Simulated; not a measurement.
A set of 12 reactions (substitution), with CCSD(T)/CBS values in kJ/mol:

```
                                                                                  reaction     ΔE
                                          `NC[SiH2][GeH3]` + HCl → `ClC[SiH2][GeH3]` + NH₃  -22.6
                    `CC[SiH2][SnH3]` + `[SiH3]C[AsH2]` → `C[AsH]C[SiH3]` + `C[SiH2][SnH3]`  -23.2
                    `C#C[SiH]([SiH3])Cl` + `C[SiH2]SS` → `C#CSS[SiH2]C` + `[SiH3][SiH2]Cl`   73.4
                                 `O=C(O)c1ccc(Br)cc1` + CH₃OH → `COc1ccc(C(=O)O)cc1` + HBr   -7.3
                    `C=C[SiH2][SiH2]F` + `[SiH3][TeH]` → `C=C[Te][SiH3]` + `F[SiH2][SiH3]`   29.4
                                                 `FC#[C][AlH2]` + NH₃ → `NC#CF` + `[AlH3]`  157.9
                        `C[CH2][In]([NH2])[Cl]` + `CB(O)F` → `CCOB(C)F` + `[NH2][InH][Cl]`   64.1
                                 `CCS[SiH3]` + `N[SiH](S)Cl` → `CN[SiH](S)Cl` + `CS[SiH3]`   41.5
`[CH3][Sn]([F])([F])[C]#N` + `C=C[Si](N)(O)Cl` → `C=C[Si](N)(Cl)OC` + `N#[C][SnH]([F])[F]`  107.9
             `C[S][Ge][NH2]` + `[OH][GeH]([F])[F]` → `C[O][GeH]([F])[F]` + `[NH2][Ge][SH]`   41.5
                                                 `OC1C[SiH2]1` + H–F → `FC1C[SiH2]1` + H₂O    5.0
                                               `C#CCCS` + `O[SiH3]` → `[SiH3]OCCS` + `C#C`   63.7
```

Computed with an electronic-structure code on PBE0-D4/def2-TZVP structures; ΔE is electronic, products minus reactants. CCSD(T)/CBS adds triple-zeta CCSD(T) − MP2 to the extrapolated MP2 energy (def2 sets, frozen cores). This one scheme is used for every species. DFT in def2-TZVPP. def2 core potentials past Kr. For As, Br, Ge, In, Sn, Te outer-core shells are correlated without core-valence functions, which leaves a few kJ/mol of doubt a bond. Scalar relativity is left out up to krypton. Each species was taken in one conformer, which may not be the lowest.

(1) Give the mean, mean absolute and largest difference (level minus CCSD(T)/CBS, kJ/mol) for: PBE-D4, ωB97X-V, B2PLYP, PBE, r2SCAN, HF/def2-TZVPP, SCS-MP2/def2-TZVPP, CCSD/def2-TZVPP, HF/def2-QZVPP, MP2/def2-QZVPP, SCS-MP2/def2-QZVPP, HF/CBS(def2), MP2/CBS(def2), CCSD/CBS(def2). (Estimate.)

The largest T1 diagnostic in the set is 0.015, for `N#[C][SnH]([F])[F]` (customary mark 0.02).

CCSD(T)/CBS is a level of theory with its own doubt, and the functionals carry their triple-zeta basis error, so these figures describe this set and don't rank the functionals.

Results:

(1) The calculation gave: 
```tsv
level	mean	mean absolute	largest
PBE-D4	-5.1	6.4	-20.2
ωB97X-V	-5.8	7.3	-16.7
B2PLYP	-3.5	4.0	-7.5
PBE	-5.1	6.4	-20.3
r2SCAN	-4.0	5.1	-11.1
HF/def2-TZVPP	-7.4	11.0	-28.5
SCS-MP2/def2-TZVPP	-0.5	2.3	7.1
CCSD/def2-TZVPP	-1.8	3.7	-7.5
HF/def2-QZVPP	-7.6	11.1	-28.8
MP2/def2-QZVPP	3.4	5.5	10.2
SCS-MP2/def2-QZVPP	0.4	2.0	8.1
HF/CBS(def2)	-7.6	11.1	-28.8
MP2/CBS(def2)	4.0	6.4	12.3
CCSD/CBS(def2)	-0.4	1.6	2.8
```

Wall-clock times of runs on species here (2 to 19 atoms): PBE0-D4/def2-TZVPP single point (47 runs), 0.15 to 23 s each on 2 to 4 threads, plus one NVIDIA H100 GPU for 8 of the runs; PBE-D4/def2-TZVPP single point (47 runs), 0.2 to 18 s each on 2 to 4 threads, plus one NVIDIA H100 GPU for 8 of the runs; CCSD(T)/def2-QZVPP single point (10 runs), 0.75 to 87 s each on 2 threads, plus one NVIDIA H100 GPU for 2 of the runs; MP2/def2-QZVPP single point (37 runs), 3.2 to 45 s each on 2 to 4 threads, plus one NVIDIA H100 GPU for 9 of the runs; CCSD(T)/def2-TZVPP single point (47 runs), 0.25 s to 7.9 min each on 2 to 4 threads, plus one NVIDIA H100 GPU for 12 of the runs; PBE0-D4/def2-TZVP vibrational analysis (34 runs), 0.8 s to 6.6 min each on 2 to 4 threads, plus one NVIDIA H100 GPU for one of the runs. They ran on various AMD EPYC, Arm Neoverse and Intel Xeon processors (where recorded). Some hosts and some GPUs were shared, and the program was a development build.
